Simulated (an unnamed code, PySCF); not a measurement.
Reaction R1 → P1, each structure at its B3LYP-D3(BJ)/def2-TZVP stationary point, reached from a drawn start; harmonic modes at that level show minima.
R1, BClH6OSi (SMILES BO[SiH3].Cl) (charge 0, multiplicity 1, Z-matrix in Å and degrees):
```
O
B 1 1.3556
H 2 1.1919 1 117.73
H 2 1.1961 3 122.64 1 -180.00
Si 1 1.6774 2 132.11 3 -179.99
H 5 1.4746 1 107.30 2 -120.46
H 5 1.4746 6 110.76 1 116.82
H 5 1.4778 6 111.12 7 124.04
H 1 1.9233 2 114.11 3 0.04
Cl 9 1.2958 1 172.68 2 179.91
```
P1, BClH6OSi (SMILES BO.[SiH3]Cl) (charge 0, multiplicity 1):
```xyz
10

Si    -0.61413     0.28850     1.80661
Cl     1.36551    -0.32446     1.60168
H     -1.44449    -0.56915     0.94317
H     -0.69906     1.70252     1.40336
H     -0.97516     0.11808     3.22634
O      1.05196    -1.01847    -1.65643
B      0.23904    -0.02964    -2.07279
H      1.30306    -0.94904    -0.72427
H     -0.11513     0.83057    -1.31516
H     -0.11160    -0.04890    -3.21250
```

P less R. No zero-point or thermal terms. One arrangement of each flexible species, with no search for the lowest. No counterpoise correction.

Frozen-core correlation throughout.

Programs: unnamed code (Gaussian basis) for Hartree–Fock, density functionals and correlated methods; PySCF for the D3/D4 terms. All values are computed, each at the level named.

Total energies in hartree:

| structure | PBE/def2-TZVPPD | B3LYP-D3(BJ)/def2-TZVPPD | CCSD(T)/aug-cc-pV(T+d)Z |
|---|---|---|---|
| R1 | -853.026790 | -853.572588 | -852.401831 |
| P1 | -853.033458 | -853.575372 | -852.402931 |

Question: Work out the reaction energy at each level in kcal/mol (1 hartree = 627.50947 kcal/mol), and say how far PBE/def2-TZVPPD lies from CCSD(T)/aug-cc-pV(T+d)Z.

Answer: 
- PBE/def2-TZVPPD: (-853.033458) − (-853.026790) = -0.006668 hartree = -4.18 kcal/mol
- B3LYP-D3(BJ)/def2-TZVPPD: (-853.575372) − (-853.572588) = -0.002784 hartree = -1.75 kcal/mol
- CCSD(T)/aug-cc-pV(T+d)Z: (-852.402931) − (-852.401831) = -0.001100 hartree = -0.69 kcal/mol
PBE/def2-TZVPPD less CCSD(T)/aug-cc-pV(T+d)Z: -3.49 kcal/mol. CCSD(T)/aug-cc-pV(T+d)Z is the level counted from, the highest shown, and no exact or measured value.

The unnamed code is an electronic-structure program.
